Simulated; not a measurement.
Task: These are the eigenvalues of the occupied orbitals of an atom or ion with whole-number occupations (eV). Method: Dirac Kohn-Sham, PBE, spin-unpolarised, spherical densities, finite nucleus; Fermi nuclear charge, rms radius of each element as measured or else 0.836 A^(1/3) + 0.57 fm; computed with a radial shooting solver on a logarithmic mesh with Libxc functionals.

1s1/2: -142525.1
2s1/2: -27814.77
2p1/2: -26954.49
2p3/2: -21108.72
3s1/2: -7491.699
3p1/2: -7088.694
3p3/2: -5712.233
3d3/2: -5076.946
3d5/2: -4812.501
4s1/2: -2277.431
4p1/2: -2089.180
4p3/2: -1714.136
4d3/2: -1416.642
4d5/2: -1349.903
4f5/2: -958.6811
4f7/2: -940.0460
5s1/2: -806.6240
5p1/2: -727.5734
5p3/2: -625.5489
5d3/2: -506.7940
5d5/2: -490.4209
6s1/2: -376.4064
5f5/2: -350.0685

Which element is it, and in what charge state? The configuration may be excited. Open shells, if any, fill j = l - 1/2 first.

Result: Z = 100, fermium, charge +18: Fm18+ in [Hg] 5f2. The list shows which subshells hold electrons but not how many an open one holds; the 1s level, -5237.7 hartree, gives Z - s = 102.3 by -(Z - s)^2/2, which with screening and relativity narrows Z to a few neighbours, and the depths of the outer levels then fix element, charge and occupations together.

The calculation behind this took 0.19 s (wall time) on one thread (processor not recorded).
